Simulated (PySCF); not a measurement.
PySCF input:

```python
from pyscf import gto, scf, dft

mol = gto.M(
    atom='''
    Si   -0.00000000   -0.00000000   -0.10099473
    H     0.00000000    0.00000000    1.41392619
    ''',
    basis='def2-tzvpd',
    charge=1,
    spin=0,
    verbose=4,
)

mf = dft.RKS(mol, xc='m06l').density_fit(auxbasis='def2-universal-jkfit')
mf.grids.level = 4
mf.conv_tol = 1e-9
mf.max_cycle = 100
mf.max_memory = 1500
mf.kernel()
if not mf.converged:
    mf = mf.newton()
    mf.kernel(mf.make_rdm1())
mf.analyze()
```

### Question
Which total energy does the run end on?

### Answer
-289.69044 Eh (M06-L/def2-TZVPD).
